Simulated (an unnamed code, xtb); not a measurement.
System: C₂H₉FO₂ (charge 0, singlet). SMILES: CO.CO.F

Atoms: F1, H2, C3, O4, H5, H6, H7, H8, C9, O10, H11, H12, H13, H14. Bonds: F1-H2, C3-O4, C3-H5, C3-H6, C3-H7, O4-H8, C9-O10, C9-H11, C9-H12, C9-H13, O10-H14.

Optimised bond lengths (Å) and angles (degrees) at several levels: GFN2-xTB with xtb; r2SCAN/def2-TZVP with the unnamed code; B3LYP-D3(BJ)/def2-TZVP with the unnamed code.

```csv
coordinate,GFN2-xTB,r2SCAN/def2-TZVP,B3LYP-D3(BJ)/def2-TZVP
F1-H2,0.976,0.979,0.971
C3-O4,1.410,1.426,1.425
C3-H5,1.094,1.095,1.094
C3-H6,1.089,1.090,1.089
C3-H7,1.093,1.094,1.093
O4-H8,0.968,0.973,0.970
C9-O10,1.414,1.430,1.429
C9-H11,1.092,1.093,1.092
O4-C3-H5,111.3,111.7,111.7
O4-C3-H6,106.8,107.2,107.2
O4-C3-H7,111.2,111.1,111.2
H5-C3-H6,109.2,109.0,108.9
H5-C3-H7,109.2,109.1,109.1
```
